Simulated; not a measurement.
Harmonic frequencies (cm⁻¹) at PBE0-D4/def2-TZVP from the program: 110, 110, 128, 152, 152, 153, 398, 471, 471, 563, 563, 567, 1149, 1394, 1394, 3029, 3140, 3140.

(1) Which molecule is it?
A. `[OH][Ti]([SH])([Cl])[Cl]`
B. `[CH3][Ti]([Cl])([Cl])[Cl]`
C. `[OH][Ti]([OH])([F])[Cl]`
D. `[NH2][Ti]([OH])([OH])[F]`

## Answers

(1) B.

Wall-clock times of runs on species here: PBE0-D4/def2-TZVP vibrational analysis (4 runs), 1.7 to 2.2 min each. They ran on 4 threads of various AMD EPYC and Arm Neoverse processors. Shared hosts; development build.
